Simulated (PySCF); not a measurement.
Molecule: SMILES C=[N][GeH2][PH2], CH6GeNP.

Cartesian coordinates in Å; atom numbers follow the order of the lines, from 1:
```xyz
10

C    -1.603    0.615    0.964
N    -1.004    0.400   -0.113
Ge    0.226   -0.906   -0.529
P     2.283    0.072   -0.845
H    -1.506    0.017    1.876
H    -2.286    1.461    1.028
H     0.257   -2.057    0.471
H    -0.323   -1.456   -1.818
H     1.707    1.175   -1.458
H     2.258    0.683    0.403
```

Frames of a GFN2-xTB Langevin trajectory at 200 K; GIAO PBE0/pcSseg-1 shieldings in PySCF 2.14.0 with density-fitted response routines, gas phase, non-relativistic; equivalent atoms averaged within each frame.

Chemical shifts δ = σref − σ; 13C (σref 186.93) and 1H (σref 31.72) vs TMS; NH3 for 15N (σref 267.73); GeMe4 for 73Ge (σref 1330.96); 31P (σref 318.38) against H3PO4, all at this level. The references are static minima.

Problem. How do the shifts (ppm) fluctuate along the trajectory?

Solution. 
```csv
time (fs),C1,N2,Ge3,P4,H6,H5,H7/H8,H9/H10
optimised geometry,171.5,439.9,-82,-288.6,8.80,8.71,5.18,1.41
250,177.4,460.8,-72,-296.4,9.06,8.62,5.86,1.25
425,176.0,433.1,-95,-293.8,8.78,8.95,5.45,1.60
625,178.3,448.7,-109,-264.9,9.06,9.49,5.22,2.26
800,177.9,464.0,-68,-263.4,8.82,9.58,5.09,2.17
1000,175.1,452.7,-41,-290.4,8.54,9.17,4.72,1.42
mean of frames,176.9,451.8,-77,-281.8,8.85,9.16,5.27,1.74
standard deviation,1.3,12.1,26,16.2,0.22,0.39,0.42,0.45
```

5 frames give an uncertainty of the mean of about the standard deviation over 2.2 at best, since frames this close in time may not be independent; classical motion lacks zero-point vibration, and the reference would need the same averaging.

Timing: 6 timed runs behind this (PBE0/pcSseg-1 NMR shielding; inputs of 10 atoms) took 9.9 to 22 s of wall time each (median 10 s), on one thread of Arm Neoverse V1 (where recorded). Some hosts were shared, so the times are rough.
